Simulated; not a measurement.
`[NH2][In]([NH2])[SH]` + CH₃OH → `C[O][In]([NH2])[SH]` + NH₃  (ligand exchange at the In–N bond)

Gas-phase electronic energies from the program, PBE0-D4/def2-TZVP geometries. CCSD(T)/CBS is the MP2 limit (def2-TZVPP, def2-QZVPP) plus CCSD(T) − MP2 in def2-TZVPP, frozen cores. This one scheme is used for every species. Functionals use def2-TZVPP. Elements past krypton have def2 core potentials. For In outer-core shells are correlated without core-valence functions, which leaves a few kJ/mol of doubt a bond. Each species was taken in one conformer, which may not be the lowest.

```tsv
species	BLYP-D4 energy (Eh)
`[NH2][In]([NH2])[SH]`	-700.88218
CH₃OH	-115.73842
`C[O][In]([NH2])[SH]`	-760.06843
NH₃	-56.56219
```

**Question.** Work out ΔE.

**Answer.** ΔE = (-760.06843) + (-56.56219) − (-700.88218) − (-115.73842) = -0.01002 Eh = -6.3 kcal/mol. CCSD(T)/CBS gives -4.6 kcal/mol.

**Question.** What do rigid-rotor, harmonic-oscillator terms from PBE0-D4/def2-TZVP frequencies (298.15 K, 1 bar) make of the CCSD(T)/CBS value? (An estimate is asked.)

**Answer.** The program gave: ΔZPE = -0.4 kcal/mol, ΔH = -4.5 kcal/mol, ΔS = -7 J/(mol·K), ΔG = -4.0 kcal/mol. Modes under 50 cm⁻¹ make the entropy rough.

Largest T1 diagnostic among the species: 0.015.

From PBE to PBE0 (25 % exact exchange), in def2-TZVPP and without D4, ΔE moves by +1.1 kcal/mol. Leaving LDA and LC-ωPBE aside and taking each functional with its dispersion term where it has one, the values, not all of them listed here, spread over 2.9 kcal/mol, from B97M-V to PBE-QIDH.

Wall times of runs on species here (4 to 11 atoms): BLYP-D4/def2-TZVPP single point (4 runs), 0.46 to 6 s each on 2 to 4 threads; B97M-V/def2-TZVPP single point (4 runs), 1.2 to 19 s each on 2 to 4 threads; MP2/def2-QZVPP single point (2 runs), 13 to 42 s each on 4 threads; PBE0-D4/def2-TZVP vibrational analysis (4 runs), 7.5 s to 6.7 min each on 2 to 4 threads. The processor was AMD EPYC 7R13 (where recorded). Some hosts were shared with other jobs. The program was a development build.
